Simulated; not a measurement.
Reactions of CH₃ClF₂Si, SMILES `FC[SiH](F)Cl`.

Gas-phase electronic energies from the program, PBE0-D4/def2-TZVP geometries. CCSD(T)/CBS is the MP2 limit (def2-TZVPP, def2-QZVPP) plus CCSD(T) − MP2 in def2-TZVPP, frozen cores. This one scheme is used for every species. DFT in def2-TZVPP. For Ge, Se outer-core shells are correlated without core-valence functions, which leaves a few kJ/mol of doubt a bond. Scalar relativity is left out up to krypton. Each species was taken in one conformer, which may not be the lowest. Close contacts that the SMILES don't draw, and that count in the energies: S···B 2.11 Å in `BCS[SiH](F)Cl`.

```json
{"reaction": "`FC[SiH](F)Cl` + CH₃NH₂ → `CNCF` + `F[SiH2]Cl`", "PBE0-D4 (eV)": "0.01", "B2PLYP (eV)": "-0.02", "MP2/CBS(def2) (eV)": "0.01", "r2SCAN-D4 (eV)": "0.00"}
{"reaction": "`FC[SiH](F)Cl` + `C=C` → `C=CC[SiH](F)Cl` + H–F", "PBE0-D4 (eV)": "-0.94", "B2PLYP (eV)": "-0.83", "MP2/CBS(def2) (eV)": "-1.13", "r2SCAN-D4 (eV)": "-0.87"}
{"reaction": "`FC[SiH](F)Cl` + `[SH][GeH3]` → `F[SiH](Cl)[S][GeH3]` + `CF`", "PBE0-D4 (eV)": "-0.93", "B2PLYP (eV)": "-0.86", "MP2/CBS(def2) (eV)": "-1.03", "r2SCAN-D4 (eV)": "-0.91"}
{"reaction": "`FC[SiH](F)Cl` + `S[SiH2]Cl` → `F[SiH](Cl)S[SiH2]Cl` + `CF`", "PBE0-D4 (eV)": "-0.86", "B2PLYP (eV)": "-0.78", "MP2/CBS(def2) (eV)": "-0.94", "r2SCAN-D4 (eV)": "-0.84"}
{"reaction": "`FC[SiH](F)Cl` + `N=CO` → `O/C=N/CF` + `F[SiH2]Cl`", "PBE0-D4 (eV)": "0.16", "B2PLYP (eV)": "0.15", "MP2/CBS(def2) (eV)": "0.18", "r2SCAN-D4 (eV)": "0.16"}
{"reaction": "`FC[SiH](F)Cl` + `BCS` → `BCS[SiH](F)Cl` + `CF`", "PBE0-D4 (eV)": "-1.22", "B2PLYP (eV)": "-1.04", "MP2/CBS(def2) (eV)": "-1.29", "r2SCAN-D4 (eV)": "-1.21"}
{"reaction": "`FC[SiH](F)Cl` + `C[SeH]` → `C[Se][SiH](F)Cl` + `CF`", "PBE0-D4 (eV)": "-0.85", "B2PLYP (eV)": "-0.79", "MP2/CBS(def2) (eV)": "-0.94", "r2SCAN-D4 (eV)": "-0.83"}
{"reaction": "`FC[SiH](F)Cl` + BH₃ → `B[SiH](F)Cl` + `CF`", "PBE0-D4 (eV)": "-0.03", "B2PLYP (eV)": "0.03", "MP2/CBS(def2) (eV)": "0.07", "r2SCAN-D4 (eV)": "0.01"}
```

Q: Give the CCSD(T)/CBS values in the same order. (Best estimate.)

A: Computed: 0.02, -0.98, -0.94, -0.85, 0.19, -1.14, -0.86, 0.02 eV.

Largest T1 diagnostic: 0.014, for `N=CO`.

Wall-clock times of runs on species here (2 to 12 atoms): PBE0-D4/def2-TZVPP single point (20 runs), 0.15 to 7 s each on 2 to 4 threads, plus one NVIDIA H100 GPU for 2 of the runs; CCSD(T)/def2-QZVPP single point (6 runs), 0.75 s to 9.2 min each on 2 threads, plus one NVIDIA H100 GPU for 2 of the runs; CCSD(T)/def2-TZVPP single point (20 runs), 0.25 s to 7.1 min each on 2 to 4 threads, plus one NVIDIA H100 GPU for 2 of the runs; PBE0-D4/def2-TZVP vibrational analysis (17 runs), 1.2 s to 5.1 min each on 2 to 4 threads. They ran on various AMD EPYC and Arm Neoverse processors (where recorded). Some hosts and some GPUs were shared, so the times are rough. The program was a development build.
